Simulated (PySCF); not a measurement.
## Computed vibrations of [Ce(NCS)2]2+

[Ce(NCS)2]2+ (singlet). PySCF 2.14.0, RKS PBE0, Ce lcecp-2-SVP with ECP46, N def2-SVP, C def2-SVP, S def2-SVP; non-relativistic Hamiltonian with scalar-relativistic core potentials where named; density fitting; no spin-orbit coupling. Central differences of gradients.

```xyz
7

Ce    0.0000    0.0000   -1.1236
N     1.5742    0.0000    0.1456
C     2.4890    0.0000    0.9959
S     3.6219    0.0000    2.0207
N    -1.5742    0.0000    0.1456
C    -2.4890    0.0000    0.9959
S    -3.6219    0.0000    2.0207
```

Run from Python with OMP_NUM_THREADS=2. Where DIIS fails, smearing, a level shift and second-order steps follow.
It took 120 s on 2 threads of Arm Neoverse V1, on a shared host.

(1) What are the harmonic wavenumbers and infrared intensities?

(2) Is this a minimum?

Results:

(1) Modes are labelled in C2v; negative numbers are unstable modes, those under 60 cm⁻¹ near the noise; a finer grid moves soft modes by up to 10 cm⁻¹.
| cm⁻¹ | km/mol | symmetry |
| --- | --- | --- |
| 34 | 0.1 | a1 |
| 117 | 10.3 | b2 |
| 129 | 0.0 | a2 |
| 147 | 36.7 | b1 |
| 216 | 13.8 | a1 |
| 367 | 122.2 | b2 |
| 372 | 13.0 | a1 |
| 513 | 18.0 | b2 |
| 524 | 20.2 | a1 |
| 528 | 0.0 | a2 |
| 535 | 30.8 | b1 |
| 1099 | 317.2 | b2 |
| 1119 | 33.2 | a1 |
| 1877 | 2662.6 | b2 |
| 1930 | 613.6 | a1 |

(2) Yes, within the noise of the softest modes. Ideal gas at 298.15 K and 1 bar: S = 393.7 J/(mol K), Cp = 108.5 J/(mol K), H − H(0 K) = 23.0 kJ/mol (rigid rotor, harmonic modes, spin degeneracy alone; the modes under 60 cm⁻¹ make these uncertain).
